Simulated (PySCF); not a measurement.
# Identify the compound

The spectra below were simulated for a compound C3H9O4P.

$^{1}$H NMR (600 MHz, computed): δ 3.69 (m, 9H).

$^{13}$C{$^{1}$H} NMR (computed): δ 55.7 (3C).

- σ from GIAO-B97-2/pcSseg-2
- PBE0-D3(BJ)/def2-TZVP structure
- program: PySCF 2.14
- a single conformation, fast rotation and ring inversion assumed for equivalent nuclei, non-relativistic Hamiltonian, in vacuum

References, each an isolated molecule treated in the same way: $^{1}$H, $^{13}$C vs TMS.

**Question.** Propose a structure and justify it.

**Answer.** 
1 carbon signal for 3 carbons: some carbons are equivalent by symmetry or fast rotation. Carbon types of the structure: 3 × CH3, which accounts for all hydrogens. δC 55.7: methyl carbon bonded to O; the inductive effect lowers its shielding. δH 3.69: hydrogen on a methyl carbon bonded to O; its carbon carries O, hence the downfield position.

The compound is trimethyl phosphate (COP(=O)(OC)OC).

The data come from this structure; uniqueness wasn't tested.

Splittings by $^{31}$P in the carbon and heteronuclear signals aren't shown, as no couplings were computed. Shifts are as computed. Against solution values, carbons near 30 ppm lie about +3 ppm off and those near 130 ppm about +7 ppm. Of 1211 compounds with measured shifts, 218 miss one by over three times the rms of a fit or turn the order of signals round; such compounds aren't used in these exercises.

The B97-2/pcSseg-2 NMR shielding run behind this (17 atoms in its input) took 2.3 min of wall time on 2 threads of Intel Xeon at 2.7 GHz, with a peak memory of 2.8 GiB. The host was shared with other jobs.
